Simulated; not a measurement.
The molybdenum ion Mo4+, 38 electrons, occupied as [Kr] 4d1 5d1 (not the ground configuration). Calculated with a radial shooting solver on a logarithmic mesh with Libxc functionals: Dirac Kohn-Sham, LDA (Slater exchange, Perdew-Wang correlation), spin-unpolarised, spherical densities, point nucleus; open shells are shared between the two j in proportion to 2j + 1.

Unscreened Slater integrals over Kohn-Sham orbitals (hartree). Large and small components are both included. Empty in this configuration: 5s1/2.

integral,value
"F0(5d5/2,5d5/2)",0.25387
"F2(5d5/2,5d5/2)",0.13573
"F4(5d5/2,5d5/2)",0.093502
"F0(5d5/2,5d3/2)",0.25432
"F2(5d5/2,5d3/2)",0.13597
"G2(5d5/2,5d3/2)",0.13596
"G4(5d5/2,5d3/2)",0.093652
"F0(5d5/2,4d5/2)",0.32067
"F2(5d5/2,4d5/2)",0.088961
"F4(5d5/2,4d5/2)",0.043286
"G0(5d5/2,4d5/2)",0.024164
"G2(5d5/2,4d5/2)",0.030258
"G4(5d5/2,4d5/2)",0.025005
"F0(5d5/2,4d3/2)",0.32099
"F2(5d5/2,4d3/2)",0.088595
"G2(5d5/2,4d3/2)",0.030294
"G4(5d5/2,4d3/2)",0.024983
"F0(5d5/2,5s1/2)",0.29038
"G2(5d5/2,5s1/2)",0.090299
"F0(5d3/2,5d3/2)",0.25478
"F2(5d3/2,5d3/2)",0.13622
"F0(5d3/2,4d5/2)",0.32160
"F2(5d3/2,4d5/2)",0.089433
"G2(5d3/2,4d5/2)",0.030226
"G4(5d3/2,4d5/2)",0.025021
"F0(5d3/2,4d3/2)",0.32192
"F2(5d3/2,4d3/2)",0.089062
"G0(5d3/2,4d3/2)",0.024208
"G2(5d3/2,4d3/2)",0.030281
"F0(5d3/2,5s1/2)",0.29117
"G2(5d3/2,5s1/2)",0.091931
"F0(4d5/2,4d5/2)",0.61415
"F2(4d5/2,4d5/2)",0.31510
"F4(4d5/2,4d5/2)",0.20895
"F0(4d5/2,4d3/2)",0.61607
"F2(4d5/2,4d3/2)",0.31602
"G2(4d5/2,4d3/2)",0.31590
"G4(4d5/2,4d3/2)",0.20948
"F0(4d5/2,5s1/2)",0.43212
"G2(4d5/2,5s1/2)",0.079488
"F0(4d3/2,4d3/2)",0.61802
"F2(4d3/2,4d3/2)",0.31697
"F0(4d3/2,5s1/2)",0.43268
"G2(4d3/2,5s1/2)",0.078266
"F0(5s1/2,5s1/2)",0.36666

The run behind this took 0.17 s (wall time) on one thread (processor not recorded).
